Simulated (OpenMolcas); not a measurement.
**Pa4+: ligand-field states by method**

Pa4+ with 8 ligands (fluoride) in square antiprismatic coordination (D4d) at 2.32 Å, a polar angle of 64.2° against the regular 57.3°. A charge of +0.5 e stands 2.6 Å behind each ligand. Ligand basis ANO-RCC-VTZP.
```
Pa    0.0000    0.0000    0.0000
F     1.9294    0.7992    1.0106
F    -0.7992    1.9294    1.0106
F    -1.9294   -0.7992    1.0106
F     0.7992   -1.9294    1.0106
F     1.9294   -0.7992   -1.0106
F     0.7992    1.9294   -1.0106
F    -1.9294    0.7992   -1.0106
F    -0.7992   -1.9294   -1.0106
```

```
Program             : OpenMolcas
Basis               : ANO-RCC-VTZP [9s8p6d4f2g1h]
Scalar Hamiltonian  : DKH2, point nucleus
Active space        : 1 electron in 7 orbitals (5f)
State averaging     : 2S+1 = 2 odd, 7 roots
Spin-orbit coupling : state interaction with AMFI integrals over the reference wave functions
```

I. CASSCF
II. SS-CASPT2, IPEA 0.25 Eh, imaginary shift 0.1 Eh (closed shells correlated: 6s 6p and the ligand valence shells)

Spin-free states in cm-1, each column counted from its own energy of the first state listed:

```
   State  Degeneracy     I    II
2S+1 = 2           2     0     0
2S+1 = 2           1   722   970
2S+1 = 2           2  2755  3060
2S+1 = 2           2  3125  3450
```

From I to II, I's first state of the same spin (2S+1 = 2) moves from 722 to 970 cm-1, by about +250 cm-1.

With spin-orbit coupling the lowest J multiplet is 2804 (I), 3033 (II) cm-1 wide, a factor of 1.08 from I to II.

χT at 300 K: I 0.49, II 0.49 cm3 K/mol.

Over all roots computed the reference weight is 0.64 in II; a low but even weight reflects the number of correlated electrons. Splittings of an f shell from a small cluster at a set distance can be off by tens of per cent, mostly too small (holds for II). No measured value stands beside these numbers; the geometry was imposed, not optimised, and the real ion may take another.

Time and hardware: of two timed runs behind this (inputs of 9 atoms), the shorter needed 12 min of wall time and the longer 39 min, on one thread of Arm Neoverse V1. Launch command: `OMP_NUM_THREADS=1 MOLCAS_MEM=3686 MOLCAS_PROJECT=a pymolcas a.inp > a.log`. The hosts were shared with other jobs, which can slow a run.
